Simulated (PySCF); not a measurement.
All values below come from r2SCAN-D4/def2-TZVP (PySCF). Gas-phase values, no solvent. One relaxed conformer stands for a flexible species; it need not be the lowest. Delta-SCF ions had no search for a lower state. Excitations are Tamm–Dancoff values on a coarser integration grid. The basis has no diffuse functions, so Rydberg states are missing or too high.

Reference species (SMILES): `[H]/N=C/N=C` (C–N–C–N torsion 52°) (neutral, multiplicity 1).

```
Quantity                                 Result
--------------------------------------  -------
T1 excitation (TDA)                     3.84 eV
S1 excitation (TDA)                     4.70 eV
S1 oscillator strength                    0.010
vertical ionisation energy (Delta-SCF)  9.86 eV
```

Changed species: `N=C=CN`.

**Question.** Predict the effect on the T1 excitation (TDA), S1 excitation (TDA), S1 oscillator strength and vertical ionisation energy (Delta-SCF).

**Answer.** the T1 excitation (TDA) falls by 0.77 eV, to 3.07 eV; the S1 excitation (TDA) decreases by 1.03 eV, to 3.67 eV; the S1 oscillator strength is nearly the same; the vertical ionisation energy (Delta-SCF) falls by 1.88 eV, to 7.98 eV.
